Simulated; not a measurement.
An input meant for Fe(C5H4CH2OH)2 (C12H14FeO2) (charge 0, singlet).

```yaml
crystal:
  periodic: [false, false, false]
  atoms:
    - {symbol: C, position_ang: [-0.093465, -1.150620, 1.654482]}
    - {symbol: C, position_ang: [-0.382407, -2.618536, 1.778331]}
    - {symbol: C, position_ang: [1.215312, -0.539961, 1.647169]}
    - {symbol: C, position_ang: [1.048920, 0.886598, 1.598590]}
    - {symbol: C, position_ang: [-0.362658, 1.170746, 1.586112]}
    - {symbol: C, position_ang: [-1.066862, -0.082058, 1.631703]}
    - {symbol: C, position_ang: [0.015691, 1.153720, -1.654581]}
    - {symbol: C, position_ang: [-0.139353, 2.641814, -1.778329]}
    - {symbol: C, position_ang: [1.264546, 0.428388, -1.642833]}
    - {symbol: C, position_ang: [0.970930, -0.977547, -1.595477]}
    - {symbol: C, position_ang: [-0.460458, -1.134209, -1.587991]}
    - {symbol: C, position_ang: [-1.049514, 0.176612, -1.635639]}
    - {symbol: Fe, position_ang: [0.145914, -0.006919, 0.000174]}
    - {symbol: O, position_ang: [-0.219284, -3.093742, 3.108960]}
    - {symbol: O, position_ang: [0.081408, 3.102384, -3.105758]}
    - {symbol: H, position_ang: [-1.405257, -2.826718, 1.376251]}
    - {symbol: H, position_ang: [0.330044, -3.200115, 1.157639]}
    - {symbol: H, position_ang: [-0.757103, -2.514863, 3.680964]}
    - {symbol: H, position_ang: [2.169283, -1.082463, 1.655710]}
    - {symbol: H, position_ang: [1.855693, 1.629234, 1.554393]}
    - {symbol: H, position_ang: [-0.818731, 2.167608, 1.533153]}
    - {symbol: H, position_ang: [-2.157359, -0.211509, 1.612215]}
    - {symbol: H, position_ang: [-1.144131, 2.940058, -1.387551]}
    - {symbol: H, position_ang: [0.614904, 3.156578, -1.148081]}
    - {symbol: H, position_ang: [-0.498962, 2.574595, -3.685566]}
    - {symbol: H, position_ang: [2.263255, 0.883345, -1.647922]}
    - {symbol: H, position_ang: [1.707838, -1.789416, -1.548832]}
    - {symbol: H, position_ang: [-1.004112, -2.086253, -1.537137]}
    - {symbol: H, position_ang: [-2.124083, 0.403251, -1.620168]}
basis:
  gaussian: {orbitals: aug-cc-pVDZ, fitting: {mean_field: def2-universal-jkfit}}
hamiltonian: {xc: {name: wB97M-V}, dispersion: d4}
scf: {omitted_lower_state_checks: [starts]}
output: {forces: true}
```

```sh
$ dft run in.yaml --threads 2 --pin off --events-out ev --progress --plain --max-ram 32768MiB --backend cuda --devices 0, --max-vram 18GiB
```

Output, abridged:

```
Error: invalid value for `hamiltonian.dispersion`: no damping is tabulated for this functional; type it, or the functional that lends it
```

Problem. What is wrong with this run?

Solution. The program holds no damping parameters for this pairing of functional and dispersion term, so they'd have to be typed (the functional holds VV10 already). The program refused the input.

The run behind this (29 atoms in its input) lasted 0.05 s of wall time on one NVIDIA H100 GPU, with 2 threads of AMD EPYC 7R13. The host and GPU were shared, so the time is rough. The program was a development build.
